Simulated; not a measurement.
Reactions of BH6NOSi (`NBO[SiH3]`).

Isolated molecules relaxed with PBE0-D4/def2-TZVP; ΔE leaves out vibrations. CCSD(T)/CBS is the MP2 limit (def2-TZVPP, def2-QZVPP) plus CCSD(T) − MP2 in def2-TZVPP, frozen cores. This one scheme is used for every species. Functionals use def2-TZVPP. B3LYP here is the variant with VWN-RPA as its local correlation; programs differ in this. For Ge, Se outer-core shells are correlated without core-valence functions, which leaves a few kJ/mol of doubt a bond. Scalar relativity is left out up to krypton. Each species was taken in one conformer, which may not be the lowest.

```
                                                                             reaction  ωB97M-V (kJ/mol)  PBE-D4 (kJ/mol)  B3LYP-D4 (kJ/mol)
                  `NBO[SiH3]` + `[SiH3]OCS[SiH3]` → `NB(O[SiH3])O[SiH3]` + `CS[SiH3]`              -198             -188               -197
                                    `NBO[SiH3]` + `CSC(C)N` → `CSBO[SiH3]` + `CC(N)N`                71               67                 72
                                            `NBO[SiH3]` + `OCF` → `NBOCF` + `O[SiH3]`                 7                7                  9
                             `NBO[SiH3]` + `[GeH3][SeH]` → `[SiH3][Se][GeH3]` + `NBO`                23                9                 26
`NBO[SiH3]` + `[NH2][Al]([SH])[O][SiH3]` → `[SiH3]OBO[SiH3]` + `[NH2][Al]([NH2])[SH]`                57               57                 58
                                             `NBO[SiH3]` + CH₃SH → `CSBO[SiH3]` + NH₃                46               36                 44
                                                            `NBO[SiH3]` → `OBN[SiH3]`                43               39                 46
                                               `NBO[SiH3]` + HCl → `[SiH3]OBCl` + NH₃                24               21                 25
              `NBO[SiH3]` + `CC(C)(C)[O][Ge][F]` → `CB(N)O[SiH3]` + `CC(C)[O][Ge][F]`               -29              -33                -31
                              `NBO[SiH3]` + `C=C(C=S)CF` → `C=C([SiH3])C=S` + `NBOCF`               131              121                132
```

Give the CCSD(T)/CBS values in the same order. (An estimate is asked.)

The program gave: -200, 68, 7, 20, 55, 40, 43, 21, -26, 135 kJ/mol.

Largest T1 diagnostic: 0.016, for `C=C([SiH3])C=S`.

Wall times of runs on species here (2 to 16 atoms): PBE-D4/def2-TZVPP single point (26 runs), 0.25 to 4 s each on 2 to 4 threads, plus one NVIDIA H100 GPU for 3 of the runs; B97M-V/def2-TZVPP single point (20 runs), 0.7 to 11 s each on 2 to 4 threads, plus one NVIDIA H100 GPU for one of the runs; MP2/def2-QZVPP single point (21 runs), 4.3 to 40 s each on 2 to 4 threads, plus one NVIDIA H100 GPU for 3 of the runs; PBE0-D4/def2-TZVP vibrational analysis (20 runs), 1.5 s to 3.5 min each on 2 to 4 threads, plus one NVIDIA H100 GPU for one of the runs. They ran on various AMD EPYC, Arm Neoverse and Intel Xeon processors (where recorded). Some hosts and some GPUs were shared, and the program was a development build.
